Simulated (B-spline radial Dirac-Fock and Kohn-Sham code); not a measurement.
Atomic SCF run for Bk⁷⁺

ΔSCF core binding energies without Breit or QED terms, calculated with a radial atomic solver. Keys: rel is the Hamiltonian (dirac, or spin-free x2c and nr, where L3 and M5 stand for the whole 2p and 3d shells), method is hf or an exchange,correlation pair (spin-unpolarised, also for the hole states), nuc the nuclear model, radius_factor scales its radius, rmax is the box in bohr, h the logarithmic mesh step, order the B-spline order, points the quadrature points per cell, c_factor scales the speed of light, and damp, ndamp, maxit and tol steer the iteration. The run stops when the commutator error falls below 10·tol·max(1, Z/10), or the numerical noise floor, and the energy has settled to about 1e-8 Ha; the virial ratio is −V/T.

Input (task.json):

```json
{"items": [{"Z": 97, "q": 7, "cfg": [[1, 0, 2], [2, 0, 2], [2, 1, 6], [3, 0, 2], [3, 1, 6], [3, 2, 10], [4, 0, 2], [4, 1, 6], [4, 2, 10], [4, 3, 14], [5, 0, 2], [5, 1, 6], [5, 2, 10], [5, 3, 4], [6, 0, 2], [6, 1, 6]], "A": 247, "rrms": 5.8153, "do": "settings", "holes": ["K", "L3", "M5"],
  "settings": [{"rel": "dirac", "method": "hf", "nuc": "fermi", "radius_factor": 1.0, "rmax": 45.0, "h": 0.3, "order": 3, "points": 10, "c_factor": 1.0, "maxit": 84, "damp": 0.5, "ndamp": 3, "tol": 1e-08}]}]}
```

Command: `python xray2_run.py task.json out`

Ground-state iterations:

```
iter   energy (Ha)        error
   1   -32146.32828952  4.44e+00
   2   -32163.91294693  5.91e-01
   3   -32167.30217928  1.70e-01
   4   -32167.59539478  6.21e-02
   5   -32167.62899392  2.18e-02
   6   -32167.63275086  5.20e-03
   7   -32167.63310768  4.51e-04
   8   -32167.63310961  8.47e-05
   9   -32167.63310970  2.17e-06
  10   -32167.63310970  2.67e-07
```

The ground state converged in 10 iterations, with total energy -32167.63311 Ha, virial ratio 1.79349 and highest orbital energy -110.67 eV. ΔSCF binding energies: K (1s) 132553.1 eV, L3 (2p3/2) 19626.5 eV, M5 (3d5/2) 4260.8 eV.

Q: One setting is unsound. Which, and why?

A: order is too low for an accurate radial basis. With the default settings (Dirac Hartree-Fock): The ground state converged in 10 iterations, with total energy -32173.04196 Ha, virial ratio 1.79352 and highest orbital energy -109.99 eV. ΔSCF binding energies: K (1s) 132554.8 eV, L3 (2p3/2) 19623.4 eV, M5 (3d5/2) 4257.3 eV.
